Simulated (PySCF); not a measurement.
C7H9FS.
SMILES with atom numbers: `[F:1]/[CH:2]=[CH:3]\[C@H:4]1[CH2:5][CH2:6][CH2:7][C:8]1=[S:9]` (hydrogens: H10 on C2; H11 on C3; H12 on C4; H13, H14 on C5; H15, H16 on C6; H17, H18 on C7)

Level: wB97X-D/def2-SVPD in PySCF, non-relativistic, on one gas-phase PBE0-D3(BJ)/def2-SVP geometry that isn't relaxed in the solvent. The solvent is an IEF-PCM continuum (Bondi radii, 1.10 Å for H, scaled by 1.2). Only the electrostatic response of the medium enters.

Gas phase at wB97X-D/def2-SVPD: HOMO -8.27 eV, LUMO -0.31 eV, dipole 1.99 D.

Q: What does the continuum do to the energy, the frontier levels and the dipole at wB97X-D/def2-SVPD in tetrahydrofuran and dimethylsulfoxide?

A: 
```tsv
solvent	ε	E(solvent) − E(gas) (kcal/mol)	polarisation term (kcal/mol)	distortion of the solute (kcal/mol)	HOMO (eV)	LUMO (eV)	dipole (D)
tetrahydrofuran	7.426	-4.17	-4.93	0.76	-8.40	-0.32	2.84
dimethylsulfoxide	46.83	-5.08	-6.23	1.15	-8.44	-0.33	3.04
```

The first energy column is the sum of the next two and covers electrostatics alone. From tetrahydrofuran to dimethylsulfoxide the lowering changes by a factor 1.22, Onsager's factor (ε − 1)/(2ε + 1) by 1.19 and ε itself by 6.3.

Q: Which radius a makes the point-dipole formula ΔE = −[(ε − 1)/(2ε + 1)]·μ²/a³ give the value in dimethylsulfoxide, with the gas-phase dipole?

A: μ = 0.783 au and |ΔE| = 0.00809 Eh give a = 1.76 Å; the farthest nucleus lies 3.84 Å from the centroid of the nuclei, so such a sphere wouldn't even hold the nuclei. The formula assumes a rigid point dipole at the centre of a sphere.

Q: How does the static polarisability (wB97X-D/def2-SVPD, frozen core, with the continuum's full static response) change?

A: 
```csv
medium,isotropic (au),principal values (au),⟨r²⟩ of the electrons (bohr²)
gas,102.4,"74.8, 109.5, 122.8",1583.8
tetrahydrofuran,135.0,"101.2, 140.8, 163.1",1584.6
dimethylsulfoxide,144.3,"110.9, 148.6, 173.4",1584.8
```

The isotropic value in dimethylsulfoxide is 1.41 times the gas-phase one; no cavity-field correction is applied. ⟨r²⟩ is taken about the centre of nuclear charge.

wB97X-D is run here without its empirical dispersion term; that term would change no orbital, density or response property at a fixed geometry.

Cost: 3 timed runs behind this (TDDFT wB97X-D/def2-SVPD; inputs of 18 atoms) needed 2.6 to 3.4 min of wall time each, on one thread (processor not recorded).
